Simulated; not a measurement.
All-electron atom: Ac20+ in [Xe] 4f14 5d1.

Method: scalar-relativistic Kohn-Sham, exchange-only LDA, spin-polarised, spherical densities, point nucleus; open shells are filled with parallel spins first (spin-orbit coupling, left out, can overturn this in heavy ions); computed with a radial shooting solver on a logarithmic mesh with Libxc functionals.

Energy parts (hartree):
part                   energy
total             -25541.6430
kinetic            29699.6172
electron-nucleus  -63280.4741
Hartree             8446.0677
exchange            -406.8539

Orbitals (lengths in bohr, moments of r in powers of bohr; r(90%) holds 90 % of the orbital's charge):
orbital  occ.  eigenvalue (hartree)  r(90%)
1s up       1             -3949.978  0.0264
1s down     1             -3949.978  0.0264
2s up       1             -742.4084  0.0939
2s down     1             -742.3993  0.0939
2p up       3             -625.9864  0.0909
2p down     3             -625.9785  0.0909
3s up       1             -196.9279   0.228
3s down     1             -196.9229   0.228
3p up       3             -164.3346   0.237
3p down     3             -164.3293   0.237
3d up       5             -134.6935   0.223
3d down     5             -134.6862   0.223
4s up       1             -60.46192   0.482
4s down     1             -60.45247   0.482
4p up       3             -49.76004   0.521
4p down     3             -49.75024   0.521
4d up       5             -38.53857   0.554
4d down     5             -38.52695   0.554
4f up       7             -26.46647   0.576
4f down     7             -26.45365   0.576
5s up       1             -24.18217   0.955
5s down     1             -24.12935   0.955
5p up       3             -20.63450    1.05
5p down     3             -20.57400    1.05
5d up       1             -16.64309    1.17
5d down     0             -16.57756    1.17

The highest occupied level is 5d up at -452.88 eV. Spin moment in Bohr magnetons: 1.

Run time: the run behind this took 0.3 s (wall time) on one thread (processor not recorded).
